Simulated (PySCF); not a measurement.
Species: C2H5BN (charge -1).
Bonds: C1–B2, B2–C3, C3–N4 (triple). Hydrogens: H5, H6, H7 on C1; H8, H9 on B2.

The closed-shell ground state was solved at several levels (PySCF, density fitting, gas phase, non-relativistic). Isolated species at its PBE0-D3(BJ)/def2-SVP geometry, gas phase. The geometry's basis has no diffuse functions, a weakness for an anion. No diffuse functions stand in pcJ-1, pcSseg-1 and pcSseg-2, which bears on an anion's orbital energies.

```tsv
level	basis functions	total energy (Eh)	HOMO (eV)	LUMO (eV)	gap (eV)
wB97X-D/pcSseg-2	214	-158.8852	-4.57	6.29	10.86
B3LYP/pcJ-1	158	-158.8989	-2.38	5.62	8.00
B3LYP/def2-SVPD	120	-158.7794	-2.49	4.22	6.71
```

Estimate the row for PBE0/pcSseg-1, a basis of 93 functions; the other rows only guide the guess.

Total energy -158.6589 Eh, HOMO -2.55 eV, LUMO 5.89 eV, gap 8.44 eV.

Over all these levels, which gives the widest orbital gap and which the narrowest?

wB97X-D/pcSseg-2 (range-separated hybrid) has the widest, 10.86 eV, and B3LYP/def2-SVPD (global hybrid, 20 % exact exchange) the narrowest, 6.71 eV. Functional and basis both differ between the two, so the spread mixes both effects.

The pairwise dispersion term of wB97X-D wasn't added to the energies; at a given geometry it leaves orbitals and properties as they are.

Wall-clock times with 9 atoms in the input: PBE0/pcSseg-1 NMR shielding, 4 s; B3LYP/pcJ-1 indirect spin-spin coupling, 13 s; wB97X-D/pcSseg-2 NMR shielding, 14 s; TDDFT B3LYP/def2-SVPD, 18 s. They ran on one thread (processor not recorded). The times give a sense of scale, and aren't a controlled comparison.
